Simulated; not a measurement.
Species: C4H5, net charge -1, singlet state. It need not be the lowest isomer of its formula. Whether it binds its extra electron was not tested at this geometry. 
Geometry from a B3LYP-D3(BJ)/def2-TZVP optimisation:
```
C
C 1 1.3581
C 1 1.3750 2 155.70
H 2 1.0851 1 121.19 3 178.27
H 3 1.0859 1 128.01 2 54.87
H 2 1.0875 4 117.05 1 176.62
C 1 1.4923 2 139.97 4 -14.32
H 7 1.0967 1 122.08 2 80.55
H 7 1.1021 8 111.57 3 -154.05
```
Charge -1, spin multiplicity 1.

Basis-set convergence of Hartree-Fock and MP2 correlation energies (hartree) with the program. Valence correlation only, unless marked. Spin-orbit coupling is left out. Non-relativistic. This anion needs diffuse functions, which these sets lack.

```json
[
 {"basis": "cc-pVDZ", "functions": "-", "E(HF)": "-154.23614", "E(corr, MP2)": "-0.55265"},
 {"basis": "cc-pVTZ", "functions": "190", "E(HF)": "-154.28330", "E(corr, MP2)": "-0.67510"},
 {"basis": "cc-pVQZ", "functions": "370", "E(HF)": "[?]", "E(corr, MP2)": "[?]"}
]
```

Question: Some entries are withheld; supply them.

Answer: 
- cc-pVQZ, E(HF): -154.29597
- cc-pVQZ, E(corr, MP2): -0.71784
